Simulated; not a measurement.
Values are calculated unless marked as measured or tabulated.
Species: Ho4+. Configuration: [Kr] 4d10 4f9 5s2 5p5 5f1 (not the ground configuration). Code: a radial shooting solver on a logarithmic mesh with Libxc functionals. Model: Dirac Kohn-Sham, PBE, spin-unpolarised, spherical densities, finite nucleus; open shells fill j = l - 1/2 first; Fermi nuclear charge, rms radius 5.2022 fm.

Normalised radial functions P(r) = r R(r) (large component), r in bohr:

| r | 5s1/2 | 5p1/2 |
|---|---|---|
| 0.0008699 | 0.0452 | 0.0034 |
| 0.001179 | 0.0576 | 0.0047 |
| 0.001598 | 0.0728 | 0.0068 |
| 0.002165 | 0.0908 | 0.0098 |
| 0.002935 | 0.1115 | 0.0143 |
| 0.003977 | 0.1337 | 0.0213 |
| 0.00539 | 0.1550 | 0.0320 |
| 0.007306 | 0.1709 | 0.0482 |
| 0.009981 | 0.1739 | 0.0727 |
| 0.01353 | 0.1535 | 0.1066 |
| 0.01833 | 0.0988 | 0.1506 |
| 0.02484 | 0.0035 | 0.2002 |
| 0.03367 | -0.1227 | 0.2414 |
| 0.04563 | -0.2396 | 0.2458 |
| 0.06185 | -0.2728 | 0.1750 |
| 0.08382 | -0.1460 | 0.0058 |
| 0.1136 | 0.1319 | -0.2203 |
| 0.154 | 0.3781 | -0.3585 |
| 0.2086 | 0.3054 | -0.2276 |
| 0.2828 | -0.1519 | 0.1758 |
| 0.3832 | -0.5678 | 0.5172 |
| 0.5194 | -0.3748 | 0.3697 |
| 0.7039 | 0.3785 | -0.2610 |
| 0.954 | 1.0030 | -0.8700 |
| 1.303 | 0.9986 | -0.9975 |
| 1.766 | 0.5605 | -0.6651 |
| 2.394 | 0.1790 | -0.2673 |
| 3.244 | 0.0293 | -0.0597 |
| 4.397 | 0.0020 | -0.0063 |
| 5.959 | 0.0000 | -0.0002 |
| 8.076 | 0.0000 | 0.0000 |
| 10.95 | 0.0000 | 0.0000 |

5s1/2: eigenvalue -104.03 eV, 4 radial nodes at r = 0.0251, 0.0995, 0.260, 0.612 bohr, <r> = 1.21 bohr, 90 % of the charge inside 1.73 bohr. 5p1/2: eigenvalue -81.196 eV, 3 radial nodes at r = 0.0845, 0.251, 0.630 bohr, <r> = 1.33 bohr, 90 % of the charge inside 1.91 bohr.

The calculation behind this needed 0.18 s of wall time on one thread (processor not recorded).
